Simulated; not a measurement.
Gas-phase electronic energies from the program, PBE0-D4/def2-TZVP geometries. CCSD(T)/CBS is the MP2 limit (def2-TZVPP, def2-QZVPP) plus CCSD(T) − MP2 in def2-TZVPP, frozen cores. Functionals use def2-TZVPP. Each species was taken in one conformer, which may not be the lowest.

Reaction (redistribution): `CB([SiH3])CF` + `ClC[SiH2]Cl` → `CB(Cl)CF` + `[SiH3][SiH2]CCl`

`CB([SiH3])CF`:

```xyz
13

C    -1.583   -0.559   -0.094
B    -0.133    0.017   -0.112
Si    1.208   -0.358    1.360
C     0.289    0.913   -1.314
F     1.590    1.399   -1.275
H    -2.094   -0.238    0.822
H    -1.549   -1.652   -0.016
H    -2.207   -0.290   -0.951
H     1.665    0.915    1.983
H     2.403   -1.053    0.801
H     0.640   -1.219    2.436
H    -0.393    1.774   -1.390
H     0.164    0.352   -2.253
```

`ClC[SiH2]Cl`:

Cartesian coordinates in Å:
```
Cl 2.189 0.068 -0.523
C 0.757 -0.474 0.396
Si -0.714 0.420 -0.342
Cl -2.408 -0.159 0.674
H 0.913 -0.225 1.446
H 0.680 -1.557 0.298
H -0.547 1.881 -0.183
H -0.869 0.046 -1.765
```

`CB(Cl)CF`:

Z-matrix (Å, degrees):
```
C
B 1 1.548
H 1 1.089 2 114.6
H 1 1.097 2 108.5 3 121.9
H 1 1.095 2 109.9 3 -124.2
Cl 2 1.761 1 121.8 3 -5.4
C 2 1.568 1 123.3 3 175.1
F 7 1.388 2 112.9 1 -0.3
H 7 1.098 2 110.5 1 121.1
H 7 1.098 2 110.4 1 -121.6
```

`[SiH3][SiH2]CCl`:

```xyz
11

Si   -1.461    1.000   -0.640
Si   -0.224   -0.590    0.558
C     1.607   -0.436    0.118
Cl    2.569   -1.639    1.021
H    -2.907    0.887   -0.310
H    -1.001    2.375   -0.304
H    -1.288    0.793   -2.104
H    -0.387   -0.371    2.019
H    -0.685   -1.961    0.217
H     1.780   -0.610   -0.944
H     1.998    0.551    0.371
```

Question: Is it downhill or uphill in electronic energy at CCSD(T)/CBS, and by how much? (An estimate is asked.)

Answer: The calculation gave: Downhill: ΔE = -4.3 kcal/mol.

Question: What do these levels give: ωB97X-V, ωB97M-V, B2PLYP, SCS-MP2/def2-TZVPP, CCSD/def2-TZVPP, SCS-MP2/def2-QZVPP? (Estimate.)

Answer: Computed: ωB97X-V -4.5, ωB97M-V -3.9, B2PLYP -4.6, SCS-MP2/def2-TZVPP -4.4, CCSD/def2-TZVPP -4.7, SCS-MP2/def2-QZVPP -3.8 kcal/mol.

Largest T1 diagnostic among the species: 0.012.

In def2-TZVPP, CCSD(T) changes the Hartree–Fock value by −2.3 kcal/mol (the triples alone add −0.5 kcal/mol) and MP2 changes it by −1.9 kcal/mol.

Wall-clock times of runs on species here (8 to 13 atoms): PBE0-D4/def2-TZVPP single point (4 runs), 2.1 to 7.5 s each; wB97X-V/def2-TZVPP single point (4 runs), 4.8 to 17 s each; wB97M-V/def2-TZVPP single point (4 runs), 7 to 23 s each; MP2/def2-QZVPP single point (4 runs), 15 to 39 s each; CCSD(T)/def2-TZVPP single point (4 runs), 86 s to 3.6 min each; PBE0-D4/def2-TZVP vibrational analysis (2 runs), 1.8 to 4 min each. They ran on 2 to 4 threads of various Arm Neoverse and Intel Xeon processors. The hosts were shared with other jobs. The program was a development build.
